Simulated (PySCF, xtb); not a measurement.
CH6Cl2Si2, SMILES Cl[SiH2]C[SiH2]Cl. The values are those of a single conformer.

Harmonic wavenumbers (cm⁻¹) from GFN2-xTB (xtb) at its own minimum, in rising order: 32, 54, 111, 132, 217, 445, 458, 489, 506, 568, 576, 643, 700, 707, 737, 779, 786, 817, 1020, 1144, 1444, 2252, 2262, 2282, 2295, 2964, 2982.

Q: What does PBE0-D3(BJ)/def2-SVP in PySCF give at its own minimum? (An estimate is asked for; the answer gives what the named calculation found.)

A: 43, 61, 108, 151, 263, 471, 525, 531, 563, 653, 674, 706, 770, 799, 863, 873, 949, 954, 1013, 1076, 1369, 2252, 2256, 2261, 2277, 3072, 3144. Paired by order, the mean absolute difference is 62 cm⁻¹ and the zero-point energies are 39.2 and 41.0 kcal/mol.
